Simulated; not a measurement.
Reaction (formal exchange of groups at a Ga–F bond): `[F][GaH][ZnH]` + `COC` → `CO[CH2][GaH][ZnH]` + H–F

Computed with an electronic-structure code on PBE0-D4/def2-TZVP structures; ΔE is electronic, products minus reactants. CCSD(T)/CBS is the MP2 limit (def2-TZVPP, def2-QZVPP) plus CCSD(T) − MP2 in def2-TZVPP, frozen cores. This one scheme is used for every species. Functionals use def2-TZVPP. For Ga outer-core shells are correlated without core-valence functions, which leaves a few kJ/mol of doubt a bond. Scalar relativity is left out up to krypton. One conformer a species, not always the lowest.

| species | CAM-B3LYP-D4 energy (Eh) |
| --- | --- |
| `[F][GaH][ZnH]` | -3805.58157 |
| `COC` | -155.01991 |
| `CO[CH2][GaH][ZnH]` | -3860.07940 |
| H–F | -100.46752 |

Task: Work out ΔE.

Result: ΔE = (-3860.07940) + (-100.46752) − (-3805.58157) − (-155.01991) = 0.05456 Eh = +143.2 kJ/mol. CCSD(T)/CBS gives +124.0 kJ/mol.

Largest T1 diagnostic among the species: 0.016.

The D4 term adds −12.9 kJ/mol with B3LYP and −7.2 kJ/mol with PBE0; it sums over pairs of atoms, weighted by their polarisabilities, and B3LYP, whose exchange is more repulsive, gets the larger term. In def2-TZVPP, CCSD(T) changes the Hartree–Fock value by −39.4 kJ/mol (the triples alone add −4.5 kJ/mol) and MP2 by −41.4 kJ/mol.

B3LYP here is the variant with VWN-RPA as its local correlation; programs differ in this.

Wall times of runs on species here (2 to 9 atoms): CCSD(T)/def2-QZVPP single point, 0.75 s on 2 threads; PBE0-D4/def2-TZVP vibrational analysis (3 runs), 1.2 to 61 s each on 2 to 4 threads. They ran on Arm Neoverse V1 or Arm Neoverse V2 (where recorded). Some hosts were shared, so the times are rough. The program was a development build.
